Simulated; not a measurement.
`C[CH2][In]([OH])[SH]` + NH₃ → `[NH2][In]([OH])[SH]` + `CC`  (ligand exchange at the In–C bond)

Gas-phase electronic energies from the program, PBE0-D4/def2-TZVP geometries. CCSD(T)/CBS is the MP2 limit (def2-TZVPP, def2-QZVPP) plus CCSD(T) − MP2 in def2-TZVPP, frozen cores. This one scheme is used for every species. def2 core potentials past Kr. For In outer-core shells are correlated without core-valence functions, which leaves a few kJ/mol of doubt a bond. One conformer a species, not always the lowest.

```tsv
species	CCSD(T)/CBS(def2) energy (Eh)
`C[CH2][In]([OH])[SH]`	-743.13836
NH₃	-56.50880
`[NH2][In]([OH])[SH]`	-719.93709
`CC`	-79.71954
```

Question: Work out ΔE.

Answer: ΔE = (-719.93709) + (-79.71954) − (-743.13836) − (-56.50880) = -0.00947 Eh = -5.9 kcal/mol.

Largest T1 diagnostic among the species: 0.015.

In def2-TZVPP, CCSD(T) changes the Hartree–Fock value by +3.8 kcal/mol (the triples alone add +0.4 kcal/mol) and MP2 changes it by +4.3 kcal/mol. The D4 term adds +1.1 kcal/mol with B3LYP and +0.6 kcal/mol with PBE0; it sums over pairs of atoms, weighted by their polarisabilities, and B3LYP, whose exchange is more repulsive, gets the larger term.

B3LYP here is the variant with VWN-RPA as its local correlation; programs differ in this.

Wall times of runs on species here (4 to 12 atoms): PBE0-D4/def2-TZVPP single point (4 runs), 0.46 to 4.9 s each on 2 to 4 threads, plus one NVIDIA H100 GPU for one of the runs; CCSD(T)/def2-QZVPP single point (2 runs), 10 s to 4.8 min each on 2 threads. They ran on AMD EPYC 7B13 or AMD EPYC 7R13 (where recorded). Some hosts and some GPUs were shared, so the times are rough. The program was a development build.
